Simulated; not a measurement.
Values are calculated unless marked as measured or tabulated.
Rn4+, configuration [Hg] 6p2.

Level of theory: Dirac Kohn-Sham, B86b exchange with PBE correlation, spin-unpolarised, spherical densities, point nucleus; open shells fill j = l - 1/2 first (a radial shooting solver on a logarithmic mesh with Libxc functionals).

Energy parts (hartree):
part                       energy
total                 -23619.3979
kinetic                28040.9174
electron-nucleus      -60100.2075
Hartree                 8864.5304
exchange-correlation    -424.6383

Orbitals (lengths in bohr, moments of r in powers of bohr; <r^-3> diverges for s and p1/2):
orbital	occ.	eigenvalue (hartree)	<r^-3>
1s1/2	2	-3620.037	-
2s1/2	2	-659.8075	-
2p1/2	2	-634.6960	-
2p3/2	4	-533.5557	27710
3s1/2	2	-162.9733	-
3p1/2	2	-151.6227	-
3p3/2	4	-128.7455	6675
3d3/2	4	-110.3997	1178
3d5/2	6	-105.6129	940.5
4s1/2	2	-40.04528	-
4p1/2	2	-35.04882	-
4p3/2	4	-29.29875	1690
4d3/2	4	-21.23677	274.6
4d5/2	6	-20.16600	213.8
4f5/2	6	-9.64449	49.67
4f7/2	8	-9.38565	46.85
5s1/2	2	-8.94154	-
5p1/2	2	-7.13287	-
5p3/2	4	-5.92926	350.5
5d3/2	4	-3.33674	43.09
5d5/2	6	-3.17208	32.99
5f5/2	0	-0.88619	1.877
5f7/2	0	-0.87720	1.741
6s1/2	2	-2.24348	-
6p1/2	2	-1.76163	-
6p3/2	0	-1.56949	56.25
6d3/2	0	-0.98119	5.594
6d5/2	0	-0.95957	4.410
7s1/2	0	-0.92616	-
7p1/2	0	-0.77073	-

The highest occupied level is 6p1/2 at -47.936 eV. Summed over all electrons, <r^2> = 41.24 bohr^2, which gives a Langevin (diamagnetic) susceptibility term of -32.7 x 10^-6 cm^3/mol.

Time and hardware: the calculation behind this took 0.22 s (wall time) on one thread (processor not recorded).
